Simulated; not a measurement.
The numbers below are computed, except where a source is named.
Species: the berkelium ion Bk12+. Configuration: [Xe] 4f14 5d9 5f2 6s2 6p4 (not the ground configuration). Code: a radial shooting solver on a logarithmic mesh with Libxc functionals. Model: scalar-relativistic Kohn-Sham, BLYP, spin-polarised, spherical densities, finite nucleus; open shells are filled with parallel spins first (spin-orbit coupling, left out, can overturn this in heavy ions); Fermi nuclear charge, rms radius 5.82 fm (estimated from 0.836 A^(1/3) + 0.57 fm).

Normalised radial functions P(r) = r R(r), r in bohr:

r	5f down
0.001217	0.0000
0.00186	0.0000
0.002865	0.0000
0.004378	0.0000
0.006744	0.0001
0.01031	0.0003
0.01575	0.0012
0.02426	0.0052
0.03706	0.0206
0.05709	0.0731
0.08724	0.2092
0.1344	0.4598
0.2053	0.6492
0.3138	0.3731
0.4833	-0.4906
0.7385	-1.1476
1.138	-0.9041
1.738	-0.2948
2.677	-0.0279
4.091	-0.0004

5f down (empty): eigenvalue -201.17 eV, 1 radial node at r = 0.387 bohr, <r> = 0.915 bohr, 90 % of the charge inside 1.36 bohr.

Run time: the calculation behind this took 0.37 s on one thread (processor not recorded).
